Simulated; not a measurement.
Born–Oppenheimer molecular dynamics of Cl2GaH5Si (9 atoms, charge 0, multiplicity 1). It starts at the highest image of a converged band, a first-order saddle point between two minima.

Theory: RKS PBE-D4/def2-SVP.

```yaml
ensemble: NVE (velocity Verlet)
time_step: 0.5 fs
steps_asked: 200
starting_velocities_drawn_for: 300 K
seed: 10817
```

First frame:

```xyz
9
Properties=species:S:1:pos:R:3
Ga -1.178 0.495 -0.175
H -1.753 -0.918 0.641
Cl -1.738 0.414 -2.250
Cl -1.376 2.222 1.093
H -0.563 -0.881 0.515
Si 1.279 -0.307 0.059
H 1.816 -0.274 1.463
H 1.656 -1.595 -0.623
H 1.855 0.845 -0.723
```

Problem. What does the run give?

Solution. The run went to its last step.

```json
{
  "steps done": "200",
  "time covered": "100 fs",
  "mean temperature over the second half": "1666 K",
  "spread of the potential energy over the second half": "14.1 meV per atom",
  "mean potential energy of the second half above the start": "-137.3 meV per atom"
}
```

The conserved energy stayed within 0.24 meV per atom of its start (net change 0.0037 meV per atom), so the integration is sound. The kinetic energy rose, since the run started high on the potential surface and went downhill. It ends in pieces (Cl2GaH3Si + H2), so much of that is their flight and rotation, not heat. A run of 0.1 ps of so small a system gives no equilibrium averages. The orbitals stay closed-shell, which can raise the energy where a bond breaks towards radicals; this wasn't checked here.

Problem. What happens to the structure?

Solution. Between its relaxed ends the band would form Ga1–Si6, H2–H5 and break Ga1–H2, H5–Si6. These pairs go: Ga1–Si6 2.60 → 2.56 Å, H2–H5 1.20 → 0.82 Å, Ga1–H2 1.73 → 9.17 Å, H5–Si6 1.98 → 10.53 Å. In the last frame they stand as after the step (other bonds may differ from the relaxed reactants and products). Also parted: Ga1–H5 1.66 → 9.84 Å. It ends as Cl2GaH3Si + H2. Pairs count as bonded within 1.25 times the sum of covalent radii (0.12 Å more for H–H). The details hang on the random start.

Problem. How do temperature and energy run in time?

Solution. 
| time (fs) | T (K) | potential energy less start (eV) | conserved less start (meV/atom) |
| --- | --- | --- | --- |
| 0.0 | 300 | 0.000 | 0.00 |
| 8.0 | 182 | 0.107 | 0.04 |
| 16.0 | 669 | -0.334 | 0.00 |
| 24.0 | 1327 | -0.931 | -0.19 |
| 32.0 | 1540 | -1.124 | -0.18 |
| 40.0 | 1598 | -1.176 | -0.16 |
| 48.0 | 1582 | -1.162 | -0.18 |
| 56.0 | 1579 | -1.159 | -0.19 |
| 64.0 | 1516 | -1.102 | -0.19 |
| 72.0 | 1649 | -1.222 | -0.19 |
| 80.0 | 1768 | -1.330 | -0.18 |
| 88.0 | 1861 | -1.414 | -0.17 |
| 96.0 | 1825 | -1.381 | -0.13 |

Run time: 3.3 min on 2 threads of Intel(R) Xeon(R) 6975P-C (Granite Rapids), with other jobs on the host, peak memory 0.17 GiB.
